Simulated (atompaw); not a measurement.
**Bi (Z = 83): variants of one PAW (atompaw) potential**

Base potential:

atompaw 4.2.0.5 input, output lines left out:

```
Bi 83
GGA-PBESOL scalarrelativistic loggrid 2001 logderivrange -4 5 226
6 6 5 4 0 0
6 1 3
0 0 0
c
c
c
c
c
v
c
c
c
c
v
c
c
v
c
2
2.65 2.60 2.25 2.45
y
-0.65
n
y
0.25
n
y
-1.05
n
custom polynom2 7 10 vanderbiltortho besselshape
bessel
2.65
1.70
2.65
2.65
2.65
1.95
```

Cutoffs, loose and tight: the cutoffs (Ry, on a coarse ladder) from which the occupation-weighted sum of valence levels, in a spherical-Bessel basis at the reference potential, stays within 10 and 1 mRy of its value at 400 Ry. They see the waves, projectors and local potential, not the compensation charge or the core. A dash means not determined.

A true bound ghost makes a file unfit for plane-wave use even where its test errors are small: the radial tests pick states by their node count and pass the ghost by.

| change | outcome | cutoff, loose | cutoff, tight | bound ghosts |
| --- | --- | --- | --- | --- |
| base | generated | 30 Ry | 70 Ry | s |
| local potential troulliermartins scheme with l = 3 at 0 Ry, radius 2.25 bohr | failed: atompaw: The overlap operator has at least one negative eigenvalue! | – | – | – |
| local potential bessel scheme, radius 1.98 bohr | generated | 30 Ry | 70 Ry | s |
| augmentation besselshape compensation charge, radius 1.94 bohr; PAW radius 2.65 bohr; waves and projectors: custom polynom2 7 10 vanderbiltortho | generated | 30 Ry | 70 Ry | s |
| functional PBE | generated | 30 Ry | 70 Ry | s |
| wave 6s channel at -0.65 Ry: rc 1.70 bohr becomes 6s channel at 9.07 Ry: rc 1.70 bohr | generated | 30 Ry | 70 Ry | s |
| augmentation besselshape compensation charge, radius 2.60 bohr; PAW radius 2.65 bohr; waves and projectors: modrrkj vanderbiltortho | failed: atompaw: The overlap operator has at least one negative eigenvalue! | – | – | – |
| core correction smooth core density matched at 2.36 bohr | generated | 30 Ry | 70 Ry | s |
| wave 6s channel at -0.65 Ry: rc 1.70 bohr becomes 6s channel at -0.65 Ry: rc 1.50 bohr | failed: atompaw: The overlap operator has at least one negative eigenvalue! | – | – | – |
| wave 6s channel at -0.65 Ry: rc 1.70 bohr becomes 6s channel at -0.5 Ry: rc 1.70 bohr | generated | 30 Ry | 70 Ry | s |

(1) What comes out with this change to the base: all radii scaled by about 1.10 (s 2.92, p 2.92, d 2.92 bohr); local potential bessel scheme, radius 2.48 bohr; augmentation besselshape compensation charge, radius 2.88 bohr; PAW radius 2.92 bohr; waves and projectors: custom polynom2 7 10 vanderbiltortho; core correction smooth core density matched at 2.70 bohr?

(2) What comes out with this change to the base: wave 6s channel at -0.65 Ry: rc 1.70 bohr becomes 6s channel at -0.65 Ry: rc 2.20 bohr?

Answers

(1) outcome: generated; cutoff, loose: 21 Ry; cutoff, tight: 50 Ry; bound ghosts: s.

(2) outcome: generated; cutoff, loose: 30 Ry; cutoff, tight: 70 Ry; bound ghosts: none.

Timing: 12 timed runs behind this (3 unconverged or failed) lasted 12 to 14 s of wall time each (median 13 s), on one thread (processor not recorded).
